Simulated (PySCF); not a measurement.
PySCF input (HF/def2-TZVPD):

```python
from pyscf import gto, scf, dft

mol = gto.M(
    atom='''
    In   -0.02967168   -0.00358786    0.01269558
    H     1.17788858   -0.42135877    1.27724158
    H     0.15846299    1.70811810   -0.50352042
    H     0.11756071   -1.11095433   -1.39580469
    ''',
    basis='def2-tzvpd',
    ecp='def2-tzvp',
    charge=-1,
    spin=1,
    verbose=4,
)

mf = scf.UHF(mol).density_fit(auxbasis='def2-universal-jkfit')
mf.conv_tol = 1e-9
mf.max_cycle = 100
mf.max_memory = 1500
mf.kernel()
if not mf.converged:
    mf = mf.newton()
    mf.kernel(mf.make_rdm1())
for _ in range(2):
    mo, _, stable, _ = mf.stability(return_status=True)
    if stable:
        break
    mf.kernel(mf.make_rdm1(mo, mf.mo_occ))
mf.analyze()
```

Output:

```
ECP def2-tzvp not found for  H
PySCF version 2.14.0

[INPUT] verbose = 4
[INPUT] num. atoms = 4
[INPUT] num. electrons = 25
[INPUT] charge = -1
[INPUT] spin (= nelec alpha-beta = 2S) = 1
[INPUT] symmetry False subgroup None
[INPUT] Mole.unit = angstrom
[INPUT] Symbol           X                Y                Z      unit          X                Y                Z       unit  Magmom
[INPUT]  1 In    -0.029671680000  -0.003587860000   0.012695580000 AA   -0.056071348856  -0.006780072773   0.023991169193 Bohr   0.0
[INPUT]  2 H      1.177888580000  -0.421358770000   1.277241580000 AA    2.225886821453  -0.796252675484   2.413636781107 Bohr   0.0
[INPUT]  3 H      0.158462990000   1.708118100000  -0.503520420000 AA    0.299451651980   3.227875397412  -0.951515691926 Bohr   0.0
[INPUT]  4 H      0.117560710000  -1.110954330000  -1.395804690000 AA    0.222157544909  -2.099399420600  -2.637688587483 Bohr   0.0

nuclear repulsion = 19.0814896537994
number of shells = 33
number of NR pGTOs = 130
number of NR cGTOs = 83
basis = def2-tzvpd
ecp = def2-tzvp

******** <class 'pyscf.df.df_jk.DFUHF'> ********
method = DFUHF
initial guess = minao
damping factor = 0
level_shift factor = 0
DIIS = <class 'pyscf.scf.diis.CDIIS'>
diis_start_cycle = 1
diis_space = 8
diis_damp = 0
SCF conv_tol = 1e-09
SCF conv_tol_grad = None
SCF max_cycles = 100
direct_scf = False
number electrons alpha = 13  beta = 12
Set gradient conv threshold to 3.16228e-05
******** <class 'pyscf.df.df.DF'> ********
auxbasis = def2-universal-jkfit
init E= -157.302340549106
  alpha nocc = 13  HOMO = -0.432490249233546  LUMO = -0.222646475602137
  beta  nocc = 12  HOMO = -0.645786656566194  LUMO = -0.432490249233546

WARN: HOMO -0.432490249233546 >= LUMO -0.432490249233546

cycle= 1 E= -190.376868485946  delta_E= -33.1  |g|= 1.31  |ddm|= 32.7
  alpha nocc = 13  HOMO = 0.0867442695670295  LUMO = 0.22131677186098
  beta  nocc = 12  HOMO = -0.0472834876593606  LUMO = 0.176567555337622
  HOMO = 0.086744269567  LUMO = 0.176567555338  gap/eV = 2.44422
cycle= 2 E= -190.771133186182  delta_E= -0.394  |g|= 0.718  |ddm|= 3.75
  alpha nocc = 13  HOMO = -0.0280437155271658  LUMO = 0.199176326418322
  beta  nocc = 12  HOMO = -0.163793414778691  LUMO = 0.170395063196555
  HOMO = -0.0280437155272  LUMO = 0.170395063197  gap/eV = 5.39979
cycle= 3 E= -190.913204934218  delta_E= -0.142  |g|= 0.069  |ddm|= 0.917
  alpha nocc = 13  HOMO = -0.0452418787783992  LUMO = 0.197469045924614
  beta  nocc = 12  HOMO = -0.18091818326305  LUMO = 0.170070054073811
  HOMO = -0.0452418787784  LUMO = 0.170070054074  gap/eV = 5.85894
cycle= 4 E= -190.916094613364  delta_E= -0.00289  |g|= 0.014  |ddm|= 0.206
  alpha nocc = 13  HOMO = -0.0483845296282972  LUMO = 0.197696479088872
[...]
  beta  nocc = 12  HOMO = -0.190762171892435  LUMO = 0.170216299710345
  HOMO = -0.0477841799915  LUMO = 0.17021629971  gap/eV = 5.93210
Extra cycle  E= -190.916803697355  delta_E= -2.81e-11  |g|= 1.75e-06  |ddm|= 1.51e-05
converged SCF energy = -190.916803697355  <S^2> = 0.75403739  2S+1 = 2.0040333
uhf_internal: lowest eigs of H = [0.15805942 0.20901888 0.20902278]
<class 'pyscf.df.df_jk.DFUHF'> wavefunction is stable in the internal stability analysis
**** SCF Summaries ****
Total Energy =                        -190.916803697355135
Nuclear Repulsion Energy =              19.081489653799391
One-electron Energy =                 -379.695706328387132
Two-electron Energy =                  169.697412977232602
Two-electron Coulomb Energy =          186.700410731193671
DFT Exchange-Correlation Energy =      -17.002997753961068
HOMO-LUMO gap [eV] =                     5.932095205712185
**** MO energy ****
                             alpha | beta                alpha | beta
MO #1   energy= -5.15832464301616  | -5.15679961372452  occ= 1 | 1
MO #2   energy= -3.41638181211532  | -3.41276194889052  occ= 1 | 1
MO #3   energy= -3.41152816352652  | -3.4126751856121   occ= 1 | 1
MO #4   energy= -3.41152816350949  | -3.41267518560381  occ= 1 | 1
MO #5   energy= -0.802726798417413 | -0.801787884949745 occ= 1 | 1
MO #6   energy= -0.802726798360685 | -0.80178788489937  occ= 1 | 1
MO #7   energy= -0.801152088968284 | -0.797857594693045 occ= 1 | 1
MO #8   energy= -0.795815906942065 | -0.794245741836054 occ= 1 | 1
MO #9   energy= -0.795815906905969 | -0.794245741804701 occ= 1 | 1
MO #10  energy= -0.360764317964044 | -0.334147317559112 occ= 1 | 1
MO #11  energy= -0.197912648528973 | -0.190762172641266 occ= 1 | 1
MO #12  energy= -0.197912647701222 | -0.190762171892435 occ= 1 | 1
MO #13  energy= -0.0477841799915035 | 0.170216299710345  occ= 1 | 0
MO #14  energy= 0.166690559978874  | 0.1976803958206    occ= 0 | 0
MO #15  energy= 0.215205388486153  | 0.221138046045893  occ= 0 | 0
MO #16  energy= 0.215205388671212  | 0.22113804623272   occ= 0 | 0
MO #17  energy= 0.221057143844729  | 0.231537157107305  occ= 0 | 0
MO #18  energy= 0.224113999866539  | 0.231537157125235  occ= 0 | 0
MO #19  energy= 0.224113999871757  | 0.231734808839082  occ= 0 | 0
MO #20  energy= 0.234182477078352  | 0.235923586374076  occ= 0 | 0
MO #21  energy= 0.234182477322552  | 0.235923586614893  occ= 0 | 0
MO #22  energy= 0.258966808368071  | 0.316220940697723  occ= 0 | 0
MO #23  energy= 0.351644650308227  | 0.357030875282488  occ= 0 | 0
MO #24  energy= 0.378003704549745  | 0.389931795762693  occ= 0 | 0
MO #25  energy= 0.378003705137822  | 0.389931796305808  occ= 0 | 0
MO #26  energy= 0.415119161420204  | 0.428312090649078  occ= 0 | 0
MO #27  energy= 0.450292124217861  | 0.460437676343459  occ= 0 | 0
MO #28  energy= 0.450292124392783  | 0.460437676441722  occ= 0 | 0
MO #29  energy= 0.476216495773272  | 0.477220175698319  occ= 0 | 0
MO #30  energy= 0.492195861765196  | 0.493768670316332  occ= 0 | 0
MO #31  energy= 0.492195862184284  | 0.493768670720805  occ= 0 | 0
MO #32  energy= 0.503629527364461  | 0.528313938551714  occ= 0 | 0
MO #33  energy= 0.503629527596693  | 0.528313938791536  occ= 0 | 0
MO #34  energy= 0.50650025810108   | 0.530653779077155  occ= 0 | 0
MO #35  energy= 0.565223997366258  | 0.577110105751445  occ= 0 | 0
MO #36  energy= 0.627152908884609  | 0.640995105862266  occ= 0 | 0
MO #37  energy= 0.627152909074047  | 0.640995105947913  occ= 0 | 0
MO #38  energy= 0.65681126205669   | 0.673915861473708  occ= 0 | 0
MO #39  energy= 0.684316402089342  | 0.691617259583096  occ= 0 | 0
MO #40  energy= 0.684316402847835  | 0.691617260236232  occ= 0 | 0
MO #41  energy= 0.788713315450228  | 0.791568660180944  occ= 0 | 0
MO #42  energy= 0.788713315891729  | 0.791568660619959  occ= 0 | 0
MO #43  energy= 0.827112849879486  | 0.840108863322493  occ= 0 | 0
MO #44  energy= 0.9544101699062    | 0.971284347801717  occ= 0 | 0
MO #45  energy= 1.04564210473201   | 1.05553925915815   occ= 0 | 0
MO #46  energy= 1.04564210563651   | 1.05553926012316   occ= 0 | 0
MO #47  energy= 1.13401744636332   | 1.15231567979249   occ= 0 | 0
MO #48  energy= 1.14818813807009   | 1.15550832847016   occ= 0 | 0
MO #49  energy= 1.1481881382709    | 1.16558718524182   occ= 0 | 0
MO #50  energy= 1.14901143885382   | 1.16558718542641   occ= 0 | 0
MO #51  energy= 1.29958349998636   | 1.31110841181792   occ= 0 | 0
MO #52  energy= 1.29958350057902   | 1.31110841237524   occ= 0 | 0
MO #53  energy= 1.33841149084514   | 1.34924797820117   occ= 0 | 0
MO #54  energy= 1.48222233519433   | 1.49396062955164   occ= 0 | 0
MO #55  energy= 1.48397182788903   | 1.49396062997775   occ= 0 | 0
MO #56  energy= 1.48397182841742   | 1.49790698074234   occ= 0 | 0
MO #57  energy= 1.51482876869025   | 1.52465744427101   occ= 0 | 0
MO #58  energy= 1.51482876975664   | 1.5246574453922    occ= 0 | 0
MO #59  energy= 2.13611544311201   | 2.13970806466555   occ= 0 | 0
MO #60  energy= 2.15676330949392   | 2.15828573601534   occ= 0 | 0
MO #61  energy= 2.15676331004102   | 2.15828573653582   occ= 0 | 0
MO #62  energy= 2.22207569759116   | 2.22552133053728   occ= 0 | 0
MO #63  energy= 2.22207569922444   | 2.22552133220392   occ= 0 | 0
MO #64  energy= 2.27323111892609   | 2.27599924505104   occ= 0 | 0
MO #65  energy= 2.50242343282337   | 2.50675350675305   occ= 0 | 0
MO #66  energy= 2.72127327923309   | 2.72504316861594   occ= 0 | 0
MO #67  energy= 2.73290923987984   | 2.73445576875097   occ= 0 | 0
MO #68  energy= 2.73290924129621   | 2.73445577022647   occ= 0 | 0
MO #69  energy= 2.75945244077584   | 2.76311098140944   occ= 0 | 0
MO #70  energy= 2.75945244098864   | 2.76311098159355   occ= 0 | 0
MO #71  energy= 2.77076257875768   | 2.77232156005245   occ= 0 | 0
MO #72  energy= 2.83038503497958   | 2.83199941836289   occ= 0 | 0
MO #73  energy= 2.83728874580337   | 2.84047984693101   occ= 0 | 0
MO #74  energy= 2.83728874776233   | 2.84047984889563   occ= 0 | 0
MO #75  energy= 3.34692083560233   | 3.34856344759151   occ= 0 | 0
MO #76  energy= 3.3469208371817    | 3.34856344919786   occ= 0 | 0
MO #77  energy= 3.35411153233916   | 3.35571748450003   occ= 0 | 0
MO #78  energy= 3.75387006663178   | 3.76026529221495   occ= 0 | 0
MO #79  energy= 38.7008973952522   | 38.7016175275772   occ= 0 | 0
MO #80  energy= 39.6476891270168   | 39.6498201559307   occ= 0 | 0
MO #81  energy= 39.7986357928242   | 39.7986931757463   occ= 0 | 0
MO #82  energy= 39.7986357954085   | 39.7986931783262   occ= 0 | 0
MO #83  energy= 125.901346572401   | 125.901406792171   occ= 0 | 0

[...]
```
